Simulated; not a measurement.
Cu(AsH3)(vinyl) (C₂H₆AsCu). Charge 0, multiplicity 1. Geometry PBE0-D4/def2-SVP, basis def2-TZVP.

```tsv
run	HOMO (eV)	LUMO (eV)
A	-4.90	-1.49
B	-6.98	0.20
C	-5.95	-0.67
D	-7.32	0.35
E	-4.97	-1.32
F	-4.84	-1.38
```

Problem. The runs used BHLYP, BLYP, CAM-B3LYP, PBE, PBE0, r2SCAN. Estimate which is which.

Solution. A PBE (0 % exact exchange); B BHLYP (50 % exact exchange); C PBE0 (25 % exact exchange); D CAM-B3LYP (range-separated); E r2SCAN (0 % exact exchange); F BLYP (0 % exact exchange). Exact exchange lowers occupied and raises empty levels; among semilocal functionals meta-GGAs tend to open the gap a little, and such runs are hard to tell apart. The gap grows from 3.42 eV (PBE) to 7.67 eV (CAM-B3LYP).

Run times: 6 timed runs behind this (inputs of 10 atoms) took 2 to 4.8 s of wall time each (median 3.4 s), on 4 threads of Arm Neoverse V2. The hosts were shared, so the times are rough. The program was a development build.
